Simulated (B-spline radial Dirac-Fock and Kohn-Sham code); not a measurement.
## Subshell photoionisation cross sections of Fm⁷⁺ against photon energy

System: fermium as Fm⁷⁺ in the configuration [Rn] 5f7.

The computed values come from a B-spline atomic structure program: Dirac-Hartree-Slater photoionisation with all multipoles and Dirac-Fock thresholds. Values are in kb; a dash marks an energy below the computed threshold. Values for outer subshells far above threshold carry numerical ripple of a few per cent.

```csv
hν (eV),2p1/2,4p1/2,4p3/2,5f5/2,6p1/2
300,–,–,–,51.5,30.8
436,–,–,–,122,13.0
800,–,–,–,86.8,4.85
1000,–,–,–,61.0,3.66
3130,–,11.8,43.9,3.78,0.948
4280,–,8.69,25.8,1.42,0.599
5390,–,6.51,16.9,0.663,0.424
6000,–,5.64,13.8,0.459,0.361
9251.7,–,2.88,5.78,0.0967,0.174
22000,–,0.549,0.787,0.00303,0.0320
58200,1.06,0.0579,0.0586,4.47e-05,0.00337
63100,0.852,0.0474,0.0465,3.12e-05,0.00276
150000,0.0802,0.00504,0.00364,7.04e-07,0.000295
```

At 150000 eV the multipoles beyond E1 give 37.3 % of 2p1/2, 35.3 % of 4p1/2, 42.5 % of 4p3/2, 81.1 % of 5f5/2, 35.2 % of 6p1/2.
